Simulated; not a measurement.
## Nudged elastic band run: CH4BNS

input.yaml

```yaml
crystal:
  periodic: [false, false, false]
  atoms:
    - { symbol: B, position_ang: [0.750732, 1.381898, -0.108249] }
    - { symbol: "N", position_ang: [-0.142779, 0.352519, -0.148013] }
    - { symbol: C, position_ang: [-0.938029, -0.604256, -0.173962] }
    - { symbol: S, position_ang: [-0.62347, -2.254653, 0.395788] }
    - { symbol: H, position_ang: [0.78285, 2.089641, 0.871567] }
    - { symbol: H, position_ang: [1.482277, 1.555931, -1.055134] }
    - { symbol: H, position_ang: [-1.961508, -0.510546, -0.572548] }
    - { symbol: H, position_ang: [0.649918, -2.010535, 0.790532] }
basis:
  gaussian: { orbitals: cc-pVDZ }
hamiltonian:
  xc: pbe0
neb:
  order_check: false
  images: 7
  f_tol: 0.03
  max_iterations: 34
  final_atoms:
    - { symbol: B, position_ang: [0.79524041, 1.02590354, 0.03372526] }
    - { symbol: "N", position_ang: [0.20659674, -0.19661518, -0.38891548] }
    - { symbol: C, position_ang: [-0.85858701, -0.88978341, 0.15057986] }
    - { symbol: S, position_ang: [-1.75849205, -0.49462664, 1.44778484] }
    - { symbol: H, position_ang: [0.35955795, 1.6004868, 0.98969998] }
    - { symbol: H, position_ang: [1.72747871, 1.42199947, -0.61795996] }
    - { symbol: H, position_ang: [-1.07455194, -1.81237423, -0.41085474] }
    - { symbol: H, position_ang: [0.60274819, -0.65499136, -1.20407876] }
  initial_path:
    images:
      - { positions_ang: [[0.750732, 1.381898, -0.108249], [-0.142779, 0.352519, -0.148013], [-0.938029, -0.604256, -0.173962], [-0.62347, -2.254653, 0.395788], [0.78285, 2.089641, 0.871567], [1.482277, 1.555931, -1.055134], [-1.961508, -0.510546, -0.572548], [0.649918, -2.010535, 0.790532]] }
      - { positions_ang: [[0.7648564, 1.35177627, -0.09508748], [-0.12560979, 0.32641816, -0.13519236], [-0.90426615, -0.64027761, -0.15156057], [-0.55037039, -2.27528642, 0.42997276], [0.79252824, 2.05458735, 0.87670775], [1.48875626, 1.52523519, -1.03575554], [-1.92685162, -0.5725731, -0.54286436], [0.46094805, -1.76988083, 0.65376078]] }
      - { positions_ang: [[0.7789808, 1.32165454, -0.08192596], [-0.10844058, 0.30031732, -0.12237172], [-0.8705033, -0.67629923, -0.12915913], [-0.47727079, -2.29591985, 0.46415753], [0.80220648, 2.01953371, 0.88184851], [1.49523552, 1.49453938, -1.01637708], [-1.89219523, -0.63460021, -0.51318071], [0.27197811, -1.52922666, 0.51698957]] }
      - { positions_ang: [[0.79310519, 1.29153281, -0.06876444], [-0.09127137, 0.27421648, -0.10955107], [-0.83674044, -0.71232084, -0.1067577], [-0.40417118, -2.31655327, 0.49834229], [0.81188472, 1.98448006, 0.88698926], [1.50171478, 1.46384357, -0.99699862], [-1.85753885, -0.69662731, -0.48349707], [0.08300816, -1.2885725, 0.38021835]] }
      - { positions_ang: [[0.80722959, 1.26141108, -0.05560292], [-0.07410215, 0.24811564, -0.09673043], [-0.80297759, -0.74834245, -0.08435626], [-0.33107158, -2.3371867, 0.53252705], [0.82156295, 1.94942642, 0.89213002], [1.50819403, 1.43314776, -0.97762016], [-1.82288247, -0.75865441, -0.45381343], [-0.10596179, -1.04791833, 0.24344713]] }
      - { positions_ang: [[0.8042323, 1.20253419, -0.03327087], [-0.00392743, 0.13693294, -0.16977669], [-0.81687995, -0.78370269, -0.02562223], [-0.6879267, -1.87654668, 0.7613415], [0.7060617, 1.86219151, 0.91652251], [1.5630152, 1.43036069, -0.88770511], [-1.63579984, -1.02208437, -0.44307376], [0.07121571, -0.94968659, -0.11843434]] }
      - { positions_ang: [[0.801235, 1.14365731, -0.01093883], [0.06624729, 0.02575023, -0.24282296], [-0.8307823, -0.81906293, 0.0331118], [-1.04478182, -1.41590667, 0.99015595], [0.59056045, 1.77495661, 0.940915], [1.61783637, 1.42757362, -0.79779006], [-1.4487172, -1.28551432, -0.43233408], [0.2483932, -0.85145484, -0.48031581]] }
      - { positions_ang: [[0.7982377, 1.08478042, 0.01139322], [0.13642202, -0.08543248, -0.31586922], [-0.84468465, -0.85442317, 0.09184583], [-1.40163693, -0.95526665, 1.21897039], [0.4750592, 1.6877217, 0.96530749], [1.67265754, 1.42478654, -0.70787501], [-1.26163457, -1.54894427, -0.42159441], [0.42557069, -0.7532231, -0.84219728]] }
      - { positions_ang: [[0.79524041, 1.02590354, 0.03372526], [0.20659674, -0.19661518, -0.38891548], [-0.85858701, -0.88978341, 0.15057986], [-1.75849205, -0.49462664, 1.44778484], [0.35955795, 1.6004868, 0.98969998], [1.72747871, 1.42199947, -0.61795996], [-1.07455194, -1.81237423, -0.41085474], [0.60274819, -0.65499136, -1.20407876]] }
```

Command:

```bash
$ dft run input.yaml --threads 1 --pin off --max-ram 2048MiB --backend cpu --events-out ev --progress --plain --runs-dir out
```

Output, in part (warnings, iteration lines):

```
NEB end point (image 0): max|allowed force component| = 8.943e-3 eV/Å (the criterion of neb.relax_end_points is 1.000e-2)
NEB end point (image 8): max|allowed force component| = 1.294e-2 eV/Å (the criterion of neb.relax_end_points is 1.000e-2)
NEB iter   1: max|band force component| = 7.215e1 eV/Å  barrier→ = 19.6095 eV  barrier← = 19.9161 eV  Δτ_max = 0.1984 Å  (243 SCF iters)
NEB iter   2: max|band force component| = 2.143e1 eV/Å  barrier→ = 6.2234 eV  barrier← = 6.5300 eV  Δτ_max = 0.1942 Å  (240 SCF iters)
NEB iter   3: max|band force component| = 1.087e1 eV/Å  barrier→ = 3.6438 eV  barrier← = 3.9505 eV  Δτ_max = 0.1978 Å  (214 SCF iters)
NEB iter   4: max|band force component| = 2.950e0 eV/Å  barrier→ = 2.7429 eV  barrier← = 3.0496 eV  Δτ_max = 0.1988 Å  (221 SCF iters)
NEB iter   5: max|band force component| = 2.159e0 eV/Å  barrier→ = 2.4980 eV  barrier← = 2.8047 eV  Δτ_max = 0.2000 Å  (224 SCF iters)
NEB iter   6: max|band force component| = 1.026e1 eV/Å  barrier→ = 2.9452 eV  barrier← = 3.2519 eV  Δτ_max = 0.1008 Å  (225 SCF iters)
NEB iter   7: max|band force component| = 3.489e0 eV/Å  barrier→ = 3.0438 eV  barrier← = 3.3505 eV  Δτ_max = 0.1937 Å  (227 SCF iters)
NEB iter   8: max|band force component| = 3.015e0 eV/Å  barrier→ = 2.1924 eV  barrier← = 2.4991 eV  Δτ_max = 0.2000 Å  (223 SCF iters)
NEB iter   9: max|band force component| = 7.517e0 eV/Å  barrier→ = 2.2257 eV  barrier← = 2.5324 eV  Δτ_max = 0.0979 Å  (221 SCF iters)
NEB iter  10: max|band force component| = 3.005e0 eV/Å  barrier→ = 2.1598 eV  barrier← = 2.4665 eV  Δτ_max = 0.2000 Å  (219 SCF iters)
NEB iter  11: max|band force component| = 2.110e0 eV/Å  barrier→ = 1.8197 eV  barrier← = 2.1264 eV  Δτ_max = 0.1983 Å  (219 SCF iters)
NEB iter  12: max|band force component| = 2.634e0 eV/Å  barrier→ = 1.2775 eV  barrier← = 1.5842 eV  Δτ_max = 0.1015 Å  (228 SCF iters)
NEB iter  13: max|band force component| = 2.188e0 eV/Å  barrier→ = 1.0753 eV  barrier← = 1.3820 eV  Δτ_max = 0.1000 Å  (216 SCF iters)
NEB iter  14: max|band force component| = 1.591e0 eV/Å  barrier→ = 1.1824 eV  barrier← = 1.4891 eV  Δτ_max = 0.1016 Å  (218 SCF iters)
NEB iter  15: max|band force component| = 1.055e0 eV/Å  barrier→ = 1.2459 eV  barrier← = 1.5526 eV  Δτ_max = 0.0969 Å  (217 SCF iters)
NEB iter  16: max|band force component| = 5.293e-1 eV/Å  barrier→ = 1.3126 eV  barrier← = 1.6193 eV  Δτ_max = 0.1978 Å  (214 SCF iters)
NEB iter  17: max|band force component| = 5.231e-1 eV/Å  barrier→ = 1.1899 eV  barrier← = 1.4966 eV  Δτ_max = 0.1946 Å  (219 SCF iters)
NEB iter  18: max|band force component| = 8.576e-1 eV/Å  barrier→ = 0.9926 eV  barrier← = 1.2993 eV  Δτ_max = 0.0999 Å  (219 SCF iters)
NEB iter  19: max|band force component| = 5.645e-1 eV/Å  barrier→ = 0.8825 eV  barrier← = 1.1892 eV  Δτ_max = 0.1001 Å  (220 SCF iters)
NEB iter  20: max|band force component| = 8.591e-1 eV/Å  barrier→ = 0.8038 eV  barrier← = 1.1105 eV  Δτ_max = 0.0500 Å  (217 SCF iters)
NEB iter  21: max|band force component| = 5.906e-1 eV/Å  barrier→ = 0.7298 eV  barrier← = 1.0365 eV  CI = image 2  Δτ_max = 0.1002 Å  (215 SCF iters)
NEB iter  22: max|band force component| = 5.816e-1 eV/Å  barrier→ = 0.8381 eV  barrier← = 1.1448 eV  CI = image 2  Δτ_max = 0.0999 Å  (219 SCF iters)
NEB iter  23: max|band force component| = 6.588e-1 eV/Å  barrier→ = 0.8564 eV  barrier← = 1.1631 eV  CI = image 2  Δτ_max = 0.1990 Å  (202 SCF iters)
NEB iter  24: max|band force component| = 7.949e-1 eV/Å  barrier→ = 0.8906 eV  barrier← = 1.1972 eV  CI = image 2  Δτ_max = 0.1988 Å  (200 SCF iters)
NEB iter  25: max|band force component| = 1.010e0 eV/Å  barrier→ = 0.9575 eV  barrier← = 1.2642 eV  CI = image 2  Δτ_max = 0.1988 Å  (211 SCF iters)
NEB iter  26: max|band force component| = 1.463e0 eV/Å  barrier→ = 1.1297 eV  barrier← = 1.4364 eV  CI = image 2  Δτ_max = 0.1668 Å  (214 SCF iters)
NEB iter  27: max|band force component| = 1.568e0 eV/Å  barrier→ = 1.3963 eV  barrier← = 1.7030 eV  CI = image 2  Δτ_max = 0.2000 Å  (214 SCF iters)
NEB iter  28: max|band force component| = 1.033e0 eV/Å  barrier→ = 1.5184 eV  barrier← = 1.8251 eV  CI = image 2  Δτ_max = 0.2000 Å  (217 SCF iters)
NEB iter  29: max|band force component| = 1.053e0 eV/Å  barrier→ = 1.4070 eV  barrier← = 1.7137 eV  CI = image 2  Δτ_max = 0.1001 Å  (224 SCF iters)
NEB iter  30: max|band force component| = 2.641e-1 eV/Å  barrier→ = 1.3842 eV  barrier← = 1.6909 eV  CI = image 2  Δτ_max = 0.0751 Å  (206 SCF iters)
NEB iter  31: max|band force component| = 2.440e-1 eV/Å  barrier→ = 1.3750 eV  barrier← = 1.6817 eV  CI = image 2  Δτ_max = 0.0748 Å  (216 SCF iters)
NEB iter  32: max|band force component| = 1.230e-1 eV/Å  barrier→ = 1.3603 eV  barrier← = 1.6670 eV  CI = image 2  Δτ_max = 0.0455 Å  (196 SCF iters)
NEB iter  33: max|band force component| = 9.734e-2 eV/Å  barrier→ = 1.3548 eV  barrier← = 1.6615 eV  CI = image 2  Δτ_max = 0.0269 Å  (198 SCF iters)
NEB iter  34: max|band force component| = 9.720e-2 eV/Å  barrier→ = 1.3533 eV  barrier← = 1.6600 eV  CI = image 2  Δτ_max = 0.0108 Å  (198 SCF iters)
Error: NEB band did not converge after 34 iterations: max|band force component| = 9.72e-2 eV/Å (threshold 3.0e-2); raise `neb.max_iterations` in a new run, which can start from the last band evaluated (`neb.initial_path`, with `crystal.atoms` and `neb.final_atoms` set to its first and last images), …
```

The run ended unconverged. The band didn't meet its force threshold, so its energies are provisional: the largest band force was still 0.10 eV/Å, and over the last iterations the top stayed at 1.36 eV. Inner images lie below an end point, which means an intermediate or an end that isn't the lowest structure nearby. The orbitals stay closed-shell, which can raise the energy where a bond breaks towards radicals; this wasn't checked here.

Final band (atoms are numbered from 1 in the order of the input):

```tsv
image	path coordinate (Å)	energy (kcal/mol)	S4–H8 (Å)	N2–H8 (Å)
0	0.00	0.0	1.36	2.66
1	1.25	11.3	1.36	2.38
2	2.50	31.2	1.59	1.49
3	3.35	-11.6	2.57	1.02
4	4.21	-8.1	2.79	1.02
5	5.06	2.5	3.00	1.02
6	5.91	3.8	3.32	1.02
7	6.76	-4.4	3.50	1.02
8	7.62	-7.1	3.55	1.02
```

The run took 24 min on 1 thread of Intel(R) Xeon(R) Processor @ 2.50GHz (Skylake/Cascade Lake) (shared host), peak memory 0.17 GiB.
